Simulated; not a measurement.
Values are calculated unless marked as measured or tabulated.
Species: Np XLVI. Configuration: [Kr] 4d10 4f2. Level of theory: scalar-relativistic Kohn-Sham, exchange-only LDA, spin-polarised, spherical densities, point nucleus; open shells are filled with parallel spins first (spin-orbit coupling, left out, can overturn this in heavy ions) (a radial shooting solver on a logarithmic mesh with Libxc functionals).

Normalised radial functions P(r) = r R(r), r in bohr:

r,4p up,4d down,4f up
0.001151,0.0156,0.0001,0.0000
0.001308,0.0191,0.0001,0.0000
0.001487,0.0234,0.0002,0.0000
0.00169,0.0287,0.0003,0.0000
0.001921,0.0351,0.0004,0.0000
0.002183,0.0430,0.0005,0.0000
0.002481,0.0525,0.0008,0.0000
0.00282,0.0641,0.0011,0.0000
0.003179,0.0773,0.0015,0.0000
0.003613,0.0941,0.0021,0.0000
0.004107,0.1143,0.0029,0.0000
0.004668,0.1386,0.0040,0.0000
0.005305,0.1675,0.0056,0.0000
0.006029,0.2018,0.0078,0.0001
0.006853,0.2421,0.0109,0.0001
0.007788,0.2889,0.0151,0.0002
0.008852,0.3429,0.0210,0.0003
0.009981,0.4000,0.0284,0.0005
0.01134,0.4678,0.0391,0.0008
0.01289,0.5417,0.0536,0.0013
0.01465,0.6202,0.0731,0.0020
0.01665,0.7004,0.0990,0.0031
0.01893,0.7779,0.1330,0.0049
0.02151,0.8468,0.1774,0.0076
0.02445,0.8993,0.2341,0.0118
0.02779,0.9256,0.3055,0.0180
0.03133,0.9166,0.3874,0.0267
0.03561,0.8601,0.4918,0.0403
0.04047,0.7448,0.6135,0.0602
0.046,0.5630,0.7499,0.0888
0.05228,0.3131,0.8951,0.1293
0.05942,0.0028,1.0387,0.1855
0.06753,-0.3477,1.1653,0.2618
0.07676,-0.7046,1.2544,0.3626
0.08724,-1.0200,1.2814,0.4923
0.09836,-1.2279,1.2273,0.6424
0.1118,-1.3019,1.0630,0.8329
0.1271,-1.1793,0.7752,1.0507
0.1444,-0.8417,0.3659,1.2857
0.1641,-0.3099,-0.1411,1.5213
0.1865,0.3500,-0.6978,1.7339
0.212,1.0337,-1.2359,1.8961
0.241,1.6195,-1.6780,1.9801
0.2739,1.9995,-1.9552,1.9649
0.3088,2.1135,-2.0282,1.8531
0.3509,1.9788,-1.9058,1.6379
0.3989,1.6431,-1.6174,1.3494
0.4533,1.2100,-1.2360,1.0268
0.5152,0.7854,-0.8442,0.7135
0.5856,0.4449,-0.5098,0.4470
0.6656,0.2169,-0.2686,0.2488
0.7564,0.0895,-0.1214,0.1209
0.8597,0.0306,-0.0462,0.0503
0.9694,0.0093,-0.0157,0.0189
1.102,0.0021,-0.0040,0.0055
1.252,0.0004,-0.0008,0.0013
1.423,0.0000,-0.0001,0.0002
1.617,0.0000,0.0000,0.0000

4p up: eigenvalue -2871.2 eV, 2 radial nodes at r = 0.0595, 0.175 bohr, <r> = 0.316 bohr, 90 % of the charge inside 0.452 bohr. 4d down: eigenvalue -2513.2 eV, 1 radial node at r = 0.159 bohr, <r> = 0.318 bohr, 90 % of the charge inside 0.464 bohr. 4f up: eigenvalue -2184.5 eV, 0 radial nodes, <r> = 0.294 bohr, 90 % of the charge inside 0.439 bohr.

Timing: the calculation behind this took 0.24 s on one thread (processor not recorded).
